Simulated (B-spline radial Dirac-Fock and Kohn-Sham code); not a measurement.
Auger decay of the 4d5/2 hole in No⁴⁺

System: nobelium as No⁴⁺, [Rn] 5f12.

These are calculated numbers from a B-spline atomic structure program; the model is one-electron (LDA, Dirac) transition rates at Dirac-Fock energies. Kinetic energies are configuration averages from the vacuum level; the two-hole energies are estimated from single-hole states.

```
transition  kinetic energy (eV)  width (meV)  share (%)
   N5-N6O3                    –          110        1.8
   N5-N7O3                    –          860       14.1
   N5-O1O2                95.03         19.5        0.3
   N5-N6O4                    –         59.2        1.0
   N5-N6O5                    –          775       12.7
   N5-N7O4                    –          888       14.5
   N5-O1O3                204.9         23.5        0.4
   N5-N7O5                    –         1520       24.8
   N5-O2O3                291.2         25.7        0.4
   N5-N7P1                    –          191        3.1
   N5-N7P2                    –          173        2.8
   N5-O1O5                350.9         97.9        1.6
   N5-N7P3                    –          132        2.2
   N5-N7O6                    –         89.2        1.5
   N5-N7O7                    –          143        2.3
   N5-O2O5                438.8         95.0        1.6
   N5-O1O6                498.8         24.0        0.4
   N5-O1O7                501.6         37.5        0.6
   N5-O3O5                550.5          121        2.0
   N5-O4O5                679.9          125        2.0
   N5-O5O5                696.8          138        2.3
   N5-O5P3                839.3         19.6        0.3
   N5-O5O6                844.6         99.6        1.6
   N5-O5O7                848.0          119        1.9
```

A dash stands for an energy that rests on an unreliable hole state.

Coster-Kronig rates are the weakest part of this model and often come out 1.5 to 2.5 times too large. The listed channels hold 96 % of the non-radiative rate. Summed by principal shells, of 6.12 eV in all: NNO 73.1 %, NOO 16.9 %, NNP 8.8 %, NOP 1.2 %.
